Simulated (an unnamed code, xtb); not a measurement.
Species: NO, charge -1, multiplicity 3. SMILES: [O-][N]

Atoms: N1, O2. Bonds: N1-O2.

Optimised bond lengths (Å) and angles (degrees) at several levels: GFN-FF with xtb; SVWN5/def2-TZVP with the unnamed code; PBE/def2-TZVP with the unnamed code; r2SCAN/def2-TZVP with the unnamed code; B3LYP-D3(BJ)/def2-TZVP with the unnamed code; PBE0/def2-TZVP with the unnamed code; MP2/def2-TZVP with the unnamed code.

| coordinate | GFN-FF | SVWN5/def2-TZVP | PBE/def2-TZVP | r2SCAN/def2-TZVP | B3LYP-D3(BJ)/def2-TZVP | PBE0/def2-TZVP | MP2/def2-TZVP |
|---|---|---|---|---|---|---|---|
| N1-O2 | 1.139 | 1.260 | 1.277 | 1.269 | 1.267 | 1.256 | 1.266 |
